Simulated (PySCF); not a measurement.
Telling isomers of C8H11NSi apart by NMR

Computed data (PySCF 2.14): coordinates at the GFN2-xTB level, shieldings: GIAO PBE0/pcSseg-1. No solvent model, non-relativistic, single conformer, fast rotation and ring inversion assumed for equivalent nuclei.

δ = σ(ref) − σ, references computed at the same level: 1H (31.72 ppm) and 13C (186.93 ppm) vs TMS. Where no couplings were computed, multiplicities follow the n + 1 count of equivalent neighbours, and m marks all less simple cases (inequivalent or close neighbours, rings, F or P nearby). Shifts are as computed. Against solution values, carbons near 30 ppm lie about +3 ppm off and those near 130 ppm about +5 ppm. Of 1211 compounds with measured shifts, 218 miss one by over three times the rms of a fit or turn the order of signals round; such compounds aren't used in these exercises.

(1) Tabulate the signals of `c1ccc(C2C[SiH2]C2)nc1`, `C/C=C(\[SiH3])c1ccccn1`, `N#CCC1=C[SiH2][C@H]2C[C@@H]1C2`, `c1cc([C@H]2CC[SiH2]2)ccn1`, `N#CC(/C=C\C1CC1)=C\[SiH3]` and their relative energies.

(2) What is the quickest way to tell c1ccc(C2C[SiH2]C2)nc1 from C/C=C(\[SiH3])c1ccccn1?

(3) What is the quickest way to tell c1ccc(C2C[SiH2]C2)nc1 from c1cc([C@H]2CC[SiH2]2)ccn1?

(4) What is the quickest way to tell c1ccc(C2C[SiH2]C2)nc1 from N#CCC1=C[SiH2][C@H]2C[C@@H]1C2?

## Answers

(1) 
```json
{"SMILES": "c1ccc(C2C[SiH2]C2)nc1", "carbon types": "1×C 5×CH 2×CH2", "δC": "179.2, 153.6, 142.8, 125.4, 125.3, 45.3, 19.4", "δH": "8.73 (d, 1H), 8.04 (m, 1H), 7.76 (d, 1H), 7.24 (m, 1H), 5.12 (m, 1H), 4.95 (m, 1H), 4.05 (m, 1H), 2.27 (m, 2H), 1.43 (m, 2H)", "E rel. (kcal/mol)": "0.0"}
{"SMILES": "C/C=C(\\[SiH3])c1ccccn1", "carbon types": "2×C 5×CH 1×CH3", "δC": "164.3, 152.7, 151.3, 144.9, 142.3, 125.9, 120.2, 23.5", "δH": "8.73 (d, 1H), 7.91 (m, 1H), 7.79 (m, 1H), 7.71 (q, 1H), 7.19 (m, 1H), 4.52 (s, 3H), 2.39 (d, 3H)", "E rel. (kcal/mol)": "0.4"}
{"SMILES": "N#CCC1=C[SiH2][C@H]2C[C@@H]1C2", "carbon types": "2×C 3×CH 3×CH2", "δC": "172.9, 121.5, 121.2, 39.7, 36.7, 31.7, 16.2", "δH": "5.76 (t, 1H), 4.58 (m, 2H), 3.03 (s, 2H), 2.78 (m, 2H), 2.64 (m, 1H), 1.86 (m, 1H), 1.80 (m, 2H)", "E rel. (kcal/mol)": "20.9"}
{"SMILES": "c1cc([C@H]2CC[SiH2]2)ccn1", "carbon types": "1×C 5×CH 2×CH2", "δC": "163.2, 156.0, 125.0, 36.2, 30.9, 7.4", "δH": "8.82 (d, 2H), 7.20 (d, 2H), 5.17 (m, 1H), 4.53 (m, 1H), 3.07 (m, 1H), 2.98 (m, 1H), 2.47 (m, 1H), 1.82 (m, 1H), 1.67 (m, 1H)", "E rel. (kcal/mol)": "0.5"}
{"SMILES": "N#CC(/C=C\\C1CC1)=C\\[SiH3]", "carbon types": "2×C 4×CH 2×CH2", "δC": "152.8, 149.9, 137.6, 131.6, 124.8, 14.5, 12.0", "δH": "6.84 (q, 1H), 6.16 (d, 1H), 5.21 (m, 1H), 4.30 (d, 3H), 3.59 (m, 1H), 1.07 (m, 2H), 0.47 (m, 2H)", "E rel. (kcal/mol)": "43.9"}
```

Energies are electronic energies at PBE0/pcSseg-1 on these geometries, without zero-point or thermal terms, each for the one conformer computed, which needn't be the lowest.

(2) Count the carbon signals: 7 against 8. The first has an sp3 CH on an aromatic ring at 45.3 ppm, the second an allylic methyl carbon (CH3) at 23.5 ppm. Their most deshielded carbons lie at 179.2 and 164.3 ppm.

(3) Count the carbon signals: 7 against 6. The first has a substituted aromatic carbon next to a ring nitrogen (C) at 179.2 ppm, the second a substituted aromatic carbon (C) at 163.2 ppm.

(4) Both give the same number of carbon signals, but DEPT or the intensities differ. The first has an aromatic CH next to a ring nitrogen at 153.6 ppm, the second a nitrile carbon (C) at 121.5 ppm. Their most deshielded carbons lie at 179.2 and 172.9 ppm. In the proton spectra the most deshielded non-exchanging signals are 8.73 (d, 1H) and 5.76 (t, 1H).

Cost: 5 timed runs behind this (PBE0/pcSseg-1 NMR shielding; inputs of 21 atoms) took 62 s to 3.4 min of wall time each (median 90 s), on one thread of various Arm Neoverse and Intel Xeon processors. The hosts were shared with other jobs, which can slow a run.
